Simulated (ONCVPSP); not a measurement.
## Pseudopotential generation for Cm: ONCV, PBE, fully relativistic.

curium (Cm), optimised norm-conserving Vanderbilt (ONCV), made with ONCVPSP 4.0.1 (PBE, fully relativistic). Core [Xe] 4f14 5d10, reference 5f7 6s2 6p6 6d1 7s2. Waves: 6s+7s: rc 2.20 bohr, ncon 4, nbas 7, qcut 4.7 1/bohr, 2 projectors; 6p: rc 1.60 bohr, ncon 4, nbas 7, qcut 4.8 1/bohr, 2 projectors, debl 0.6 Ha; 6d: rc 3.70 bohr, ncon 3, nbas 7, qcut 4 1/bohr, 2 projectors, debl 3.9 Ha; 5f: rc 1.35 bohr, ncon 3, nbas 8, qcut 13 1/bohr, 1 projector. Local part: polynomial inside 1.35 bohr (lpopt 2, dvloc0 6 Ha). Core correction: Teter function fitted to the true core (icmod 2), fcfact 0.65.

Open shells are filled in proportion to 2j + 1.

In the p channel the program set the typed energies aside and used -0.851, 0.250 Ha (j = l + 1/2; the other j can differ).

(1) Estimate the cutoffs (Ha) at which the residual kinetic energy of the hardest occupied pseudo-wave falls to 1 and 0.1 mHa per electron.

(2) What does a ghost test show?

(3) Which valence shell sets the plane-wave cutoff?

## Answers

(1) 61 Ha and 69 Ha.

(2) No bound ghost flagged; GHOST(+) flagged for s at 233.4 eV, d3/2 at 538.3 eV.

(3) 5f: 61 Ha for 1 mHa per electron, against 49 Ha for 6p.

Its largest configuration-test error is -103 meV (5f6 6s2 6p6 6d1 7s2). 1 of 4 tests not solved or not reliable.

The ONCVPSP run behind this needed 8.4 s of wall time on one thread (processor not recorded).
